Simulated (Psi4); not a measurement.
H$_{4}$As$_{2}$F$_{4}$Ga$_{2}$, charge +1, quartet, geometry from GFN2-xTB of the parent state (such geometries of metal compounds can be far from the true shape) (a state made from the parent by changing its charge; the spin is typed, not shown lowest); CAM-B3LYP/STO-3G (Psi4).

Input for Psi4:
```
memory 2 GB

molecule {
1 4
  Ga    1.26531324    1.17305256    0.54146804
  Ga   -0.96081441   -1.08955435   -0.41090801
  As    0.32204040    3.33058346    0.07443057
  H    -0.22281434    3.36374378    1.48172250
  H    -0.90975277    2.61474262   -0.38571392
  F     2.73892581    0.41405079    1.17682113
  F     0.72150626   -0.11475080   -1.06864127
  As   -0.84601771   -3.47434229   -0.41827585
  H    -1.55210633   -3.47678547    0.91491276
  H     0.47260851   -3.35986031    0.28907711
  F    -0.19809595   -0.14818381    1.27370445
  F    -2.14413035    0.18374569   -0.82638047
}

set basis sto-3g
set reference uks

energy('cam-b3lyp')
print_variables()
```

What does Psi4 print? Leave out banner, timings and long lists.


```
   => Loading Basis Set <=

    Name: STO-3G
    Role: ORBITAL
    Keyword: BASIS

         ---------------------------------------------------------
                                   SCF
               by Justin Turney, Rob Parrish, Andy Simmonett
                          and Daniel G. A. Smith
                              UKS Reference
         ---------------------------------------------------------

  ==> Geometry <==

    Molecular point group: c1
    Full point group: C1

    Geometry (in Angstrom), charge = 1, multiplicity = 4:

       Center              X                  Y                   Z               Mass
    ------------   -----------------  -----------------  -----------------  -----------------
         GA           1.263286447728     1.171743171003     0.552049019396    68.925573500000
         GA          -0.962841202272    -1.090863738997    -0.400327030604    68.925573500000
         AS           0.320013607728     3.329274071003     0.085011549396    74.921594570000
         H           -0.224841132272     3.362434391003     1.492303479396     1.007825032230
         H           -0.911779562272     2.613433231003    -0.375132940604     1.007825032230
         F            2.736899017728     0.412741401003     1.187402109396    18.998403162730
         F            0.719479467728    -0.116060188997    -1.058060290604    18.998403162730
         AS          -0.848044502272    -3.475651678997    -0.407694870604    74.921594570000
         H           -1.554133122272    -3.478094858997     0.925493739396     1.007825032230
         H            0.470581717728    -3.361169698997     0.299658089396     1.007825032230
         F           -0.200122742272    -0.149493198997     1.284285429396    18.998403162730
         F           -2.146157142272     0.182436301003    -0.815799490604    18.998403162730

  Running in c1 symmetry.

  Rotational constants: A =      0.03817  B =      0.00766  C =      0.00671 [cm^-1]
  Rotational constants: A =   1144.17007  B =    229.55250  C =    201.06628 [MHz]
  Nuclear repulsion = 1945.335162962660661

  Charge       = 1
  Multiplicity = 4
  Electrons    = 167
  Nalpha       = 85
  Nbeta        = 82

  ==> Algorithm <==

  SCF Algorithm Type is DF.
  DIIS enabled.
  MOM disabled.
  Fractional occupation disabled.
  Guess Type is SAD.
  Energy threshold   = 1.00e-06
  Density threshold  = 1.00e-06
  Integral threshold = 1.00e-12

  ==> Primary Basis <==

  Basis Set: STO-3G
    Blend: STO-3G
    Number of shells: 48
    Number of basis functions: 96
    Number of Cartesian functions: 100
    Spherical Harmonics?: true
    Max angular momentum: 2

  ==> DFT Potential <==

   => LibXC <=

    Version 7.1.2
    S. Lehtola, C. Steigemann, M. J. T. Oliveira, and M. A. L. Marques,  SoftwareX 7, 1–5 (2018) (10.1016/j.softx.2017.11.002)

   => Composite Functional: CAM-B3LYP <=

    CAM-B3LYP Hyb-GGA Exchange-Correlation Functional

    T. Yanai, D. P. Tew, and N. C. Handy,  Chem. Phys. Lett. 393, 51 (2004) (10.1016/j.cplett.2004.06.011)

    Deriv               =              1
    GGA                 =           TRUE
    Meta                =          FALSE

    Exchange Hybrid     =           TRUE
    MP2 Hybrid          =          FALSE

   => Exchange Functionals <=

    0.3500         Becke 88 [omega = 0.3300]
    0.4600   Short-range recipe for B88 functional - erf [omega = 0.3300]

   => Exact (HF) Exchange <=

    0.4600            HF,LR [omega = 0.3300]
    0.1900               HF

   => Correlation Functionals <=

    0.1900   Vosko, Wilk & Nusair (VWN5)
    0.8100   Lee, Yang & Parr

   => LibXC Density Thresholds  <==

    XC_HYB_GGA_XC_CAM_B3LYP:  1.00E-14

   => Molecular Quadrature <=

    Radial Scheme          =       TREUTLER
    Pruning Scheme         =           NONE
    Nuclear Scheme         =       TREUTLER

    Blocking Scheme        =         OCTREE
    BS radius alpha        =              1
    Pruning alpha          =              1
    Radial Points          =             75
    Spherical Points       =            302
    Total Points           =         252045
    Total Blocks           =           1902
    Max Points             =            256
    Max Functions          =             67
    Weights Tolerance      =       1.00E-15

   => Loading Basis Set <=

    Name: (STO-3G AUX)
    Role: JKFIT
    Keyword: DF_BASIS_SCF

  ==> Integral Setup <==

  SCF_SUBTYPE=INCORE selected. In-core MEM_DF algorithm will be used.
  Using in-core AOs.

  ==> MemDFJK: Density-Fitted J/K Matrices <==

    J tasked:                   Yes
    K tasked:                   Yes
    wK tasked:                  Yes
    Omega:                3.300E-01
    Algorithm:                 Core
    Schwarz Cutoff:           1E-12
    Mask sparsity (%):      27.4306
    Fitting Condition:        1E-10

   => Auxiliary Basis Set <=

  Basis Set: (STO-3G AUX)
    Blend: DEF2-UNIVERSAL-JKFIT
    Number of shells: 364
    Number of basis functions: 1444
    Number of Cartesian functions: 1936
    Spherical Harmonics?: true
    Max angular momentum: 5

  Minimum eigenvalue in the overlap matrix is 2.5598514452E-01.
  Reciprocal condition number of the overlap matrix is 1.2435576728E-01.
    Using symmetric orthogonalization.

  ==> Pre-Iterations <==

  SCF Guess: Superposition of Atomic Densities via on-the-fly atomic UHF (no occupation information).

   -------------------------
    Irrep   Nso     Nmo
   -------------------------
     A         96      96
   -------------------------
    Total      96      96
   -------------------------

  ==> Iterations <==

                           Total Energy        Delta E     RMS |[F,P]|

   @DF-UKS iter SAD: -8612.83331608306798   -8.61283e+03   0.00000e+00
   @DF-UKS iter   1: -8618.58673928963981   -5.75342e+00   1.85849e-02 ADIIS/DIIS
   @DF-UKS iter   2: -8548.32494692661385    7.02618e+01   7.90927e-02 ADIIS/DIIS
   @DF-UKS iter   3: -8618.44511733731815   -7.01202e+01   1.44673e-02 ADIIS/DIIS
[...]
   @DF-UKS iter  42: -8621.54274680920025   -3.46407e-05   1.77848e-05 DIIS
   @DF-UKS iter  43: -8621.54277329726028   -2.64881e-05   1.60863e-05 DIIS
   @DF-UKS iter  44: -8621.54277821563483   -4.91837e-06   1.61323e-05 DIIS
   @DF-UKS iter  45: -8621.54280214935352   -2.39337e-05   1.62646e-05 DIIS
   @DF-UKS iter  46: -8621.54283293894150   -3.07896e-05   1.59892e-05 DIIS
   @DF-UKS iter  47: -8621.54284502665359   -1.20877e-05   1.61596e-05 DIIS
   @DF-UKS iter  48: -8621.54290400134414   -5.89747e-05   1.59447e-05 DIIS
   @DF-UKS iter  49: -8621.54294748919892   -4.34879e-05   1.59278e-05 DIIS
   @DF-UKS iter  50: -8621.54297695076821   -2.94616e-05   1.60194e-05 DIIS
   @DF-UKS iter  51: -8621.54295809377254    1.88570e-05   1.59972e-05 DIIS
   @DF-UKS iter  52: -8621.54294016799940    1.79258e-05   1.59710e-05 DIIS
   @DF-UKS iter  53: -8621.54293470545417    5.46255e-06   1.60460e-05 DIIS
   @DF-UKS iter  54: -8621.54291750758239    1.71979e-05   1.56879e-05 DIIS
   @DF-UKS iter  55: -8621.54293852240880   -2.10148e-05   1.56233e-05 DIIS
   @DF-UKS iter  56: -8621.54289528495065    4.32375e-05   1.59316e-05 DIIS
   @DF-UKS iter  57: -8621.54293137649074   -3.60915e-05   1.57079e-05 DIIS
   @DF-UKS iter  58: -8621.54295688848288   -2.55120e-05   1.53470e-05 DIIS
   @DF-UKS iter  59: -8621.54300005231198   -4.31638e-05   1.52394e-05 DIIS
   @DF-UKS iter  60: -8621.54312547185873   -1.25420e-04   1.50065e-05 DIIS
   @DF-UKS iter  61: -8621.54326129107358   -1.35819e-04   1.43063e-05 DIIS
   @DF-UKS iter  62: -8621.54349085958711   -2.29569e-04   2.86130e-05 DIIS
   @DF-UKS iter  63: -8621.54349962285414   -8.76327e-06   1.98047e-05 DIIS
   @DF-UKS iter  64: -8621.54356577524595   -6.61524e-05   1.80740e-05 DIIS
   @DF-UKS iter  65: -8621.54367499830369   -1.09223e-04   2.26930e-05 DIIS
   @DF-UKS iter  66: -8621.54372439625331   -4.93979e-05   2.01625e-05 DIIS
   @DF-UKS iter  67: -8621.54376380443864   -3.94082e-05   3.41279e-05 DIIS
   @DF-UKS iter  68: -8621.54376397262968   -1.68191e-07   3.94544e-05 DIIS
   @DF-UKS iter  69: -8621.54378197393635   -1.80013e-05   3.56293e-05 DIIS
   @DF-UKS iter  70: -8621.54374652469596    3.54492e-05   2.08689e-05 DIIS
   @DF-UKS iter  71: -8621.54380190168376   -5.53770e-05   1.20747e-05 DIIS
   @DF-UKS iter  72: -8621.54383025183415   -2.83502e-05   1.13128e-05 DIIS
   @DF-UKS iter  73: -8621.54388597889738   -5.57271e-05   1.37280e-05 DIIS
   @DF-UKS iter  74: -8621.54394590022821   -5.99213e-05   1.50792e-05 DIIS
   @DF-UKS iter  75: -8621.54404064829396   -9.47481e-05   1.77108e-05 DIIS
   @DF-UKS iter  76: -8621.54409264436072   -5.19961e-05   1.51806e-05 DIIS
   @DF-UKS iter  77: -8621.54418031520618   -8.76708e-05   3.37768e-05 DIIS
   @DF-UKS iter  78: -8621.54413824063158    4.20746e-05   1.97669e-05 DIIS
   @DF-UKS iter  79: -8621.54424656348419   -1.08323e-04   6.34721e-05 DIIS
   @DF-UKS iter  80: -8621.54423651019533    1.00533e-05   1.81105e-05 DIIS
   @DF-UKS iter  81: -8621.54425849425206   -2.19841e-05   9.46881e-06 DIIS
   @DF-UKS iter  82: -8621.54427172407486   -1.32298e-05   8.02602e-06 DIIS
   @DF-UKS iter  83: -8621.54429323195654   -2.15079e-05   1.01548e-05 DIIS
   @DF-UKS iter  84: -8621.54430231165315   -9.07970e-06   1.98594e-05 DIIS
   @DF-UKS iter  85: -8621.54435627813655   -5.39665e-05   1.60347e-05 DIIS
   @DF-UKS iter  86: -8621.54440531201908   -4.90339e-05   1.23443e-05 DIIS
   @DF-UKS iter  87: -8621.54444990600678   -4.45940e-05   7.90595e-06 DIIS
   @DF-UKS iter  88: -8621.54450969934805   -5.97933e-05   2.13951e-05 DIIS
   @DF-UKS iter  89: -8621.54452535604287   -1.56567e-05   1.34419e-05 DIIS
   @DF-UKS iter  90: -8621.54455636159037   -3.10055e-05   4.39652e-05 DIIS
   @DF-UKS iter  91: -8621.54457287863261   -1.65170e-05   3.89825e-05 DIIS
   @DF-UKS iter  92: -8621.54458240845088   -9.52982e-06   2.61331e-05 DIIS
   @DF-UKS iter  93: -8621.54458619090474   -3.78245e-06   1.27354e-05 DIIS
   @DF-UKS iter  94: -8621.54458668890038   -4.97996e-07   5.68355e-06 DIIS
   @DF-UKS iter  95: -8621.54459215306088   -5.46416e-06   5.94670e-06 DIIS
   @DF-UKS iter  96: -8621.54459173553369    4.17527e-07   4.68656e-06 DIIS
   @DF-UKS iter  97: -8621.54459745093300   -5.71540e-06   6.75863e-06 DIIS
   @DF-UKS iter  98: -8621.54459701016640    4.40767e-07   4.52445e-06 DIIS
   @DF-UKS iter  99: -8621.54459895936452   -1.94920e-06   4.34573e-06 DIIS
   @DF-UKS iter 100: -8621.54460178377485   -2.82441e-06   4.00692e-06 DIIS

PsiException: Could not converge SCF iterations in 100 iterations.

  Failed to converge.

Traceback (most recent call last):
  File "psi4", line 375, in <module>
  File "<string>", line 33, in <module>
  File "site-packages/psi4/driver/driver.py", line 533, in energy
  File "site-packages/psi4/driver/procrouting/proc.py", line 2760, in run_scf
  File "site-packages/psi4/driver/procrouting/proc.py", line 2047, in scf_helper
  File "site-packages/psi4/driver/procrouting/scf_proc/scf_iterator.py", line 93, in scf_compute_energy
  File "site-packages/psi4/driver/procrouting/scf_proc/scf_iterator.py", line 86, in scf_compute_energy
  File "site-packages/psi4/driver/procrouting/scf_proc/scf_iterator.py", line 609, in scf_iterate

psi4.driver.p4util.exceptions.SCFConvergenceError: Could not converge SCF iterations in 100 iterations.

Printing out the relevant lines from the Psithon --> Python processed input file:
      F    -2.14413035    0.18374569   -0.82638047
    """)
    core.IO.set_default_namespace("")
    core.set_global_option("BASIS", "sto-3g")
    core.set_global_option("REFERENCE", "uks")
--> energy('cam-b3lyp')
    print_variables()

!-------------------------------------------------------!
!                                                       !
!  Could not converge SCF iterations in 100 iterations. !
!                                                       !
!-------------------------------------------------------!
```

Convergence was not reached.
